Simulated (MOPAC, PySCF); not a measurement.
C2H8OSi, SMILES `[SiH3][C@@H](C)O` (Si–C–O–H torsion 178°), neutral singlet in the gas phase. 

Cartesian coordinates (Å):
```xyz
12

C     -1.0626     0.7877     0.2990
C     -0.2781    -0.4612    -0.0793
O     -0.5175    -0.8457    -1.4419
Si     1.5982    -0.2255     0.0640
H     -2.1404     0.6155     0.1938
H     -0.8761     1.0721     1.3384
H     -0.7908     1.6282    -0.3445
H     -0.5682    -1.2815     0.5986
H     -1.4709    -0.9491    -1.5565
H      2.0288     0.8901    -0.8169
H      2.3102    -1.4704    -0.3159
H      1.9300     0.1145     1.4740
```
Charge 0, spin multiplicity 1.

All levels are single points at this geometry (r2SCAN-D4/def2-TZVP); Pople sets use spherical d functions. Orbital energies aren't observables, and empty levels follow the basis.

PM6 in MOPAC gives HOMO (eV) = -10.13.

Task: Estimate the HOMO (eV) from each of these levels: r2SCAN-D4/def2-TZVP in PySCF; B3LYP/6-31G* in PySCF; BP86/6-31G* in PySCF; M06-2X/6-31G* in PySCF; SVWN5/6-31G* in PySCF; HF/3-21G in PySCF; HF/STO-3G in PySCF; PM3 in MOPAC.

Result: 
```json
[
 {"level": "r2SCAN-D4/def2-TZVP in PySCF", "HOMO (eV)": "-6.70"},
 {"level": "B3LYP/6-31G* in PySCF", "HOMO (eV)": "-7.33"},
 {"level": "BP86/6-31G* in PySCF", "HOMO (eV)": "-5.99"},
 {"level": "M06-2X/6-31G* in PySCF", "HOMO (eV)": "-9.21"},
 {"level": "SVWN5/6-31G* in PySCF", "HOMO (eV)": "-5.94"},
 {"level": "HF/3-21G in PySCF", "HOMO (eV)": "-11.30"},
 {"level": "HF/STO-3G in PySCF", "HOMO (eV)": "-9.29"},
 {"level": "PM3 in MOPAC", "HOMO (eV)": "-10.40"}
]
```
